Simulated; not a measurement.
Species: U L. Configuration: [Kr] 4d7 (the NIST ground configuration). Method: Dirac Kohn-Sham, PBE, spin-unpolarised, spherical densities, finite nucleus; open shells fill j = l - 1/2 first; Fermi nuclear charge, rms radius 5.8571 fm; computed with a radial shooting solver on a logarithmic mesh with Libxc functionals.

Spin-orbit splittings of the eigenvalues, e(l+1/2) - e(l-1/2), with zeta = 2 splitting/(2l+1) and mean radii in bohr:

shell  occ.  splitting (eV)  zeta (eV)  <r> j=l-1/2  <r> j=l+1/2
2p        6            3828       2552      0.04576      0.05597
3p        6           900.4      600.3       0.1370       0.1547
3d       10           183.6      73.42       0.1333       0.1385
4p        6           286.0      190.6       0.2937       0.3208
4d        7           57.85      23.14       0.3085       0.3159

The run behind this took 0.11 s of wall time on one thread (processor not recorded).
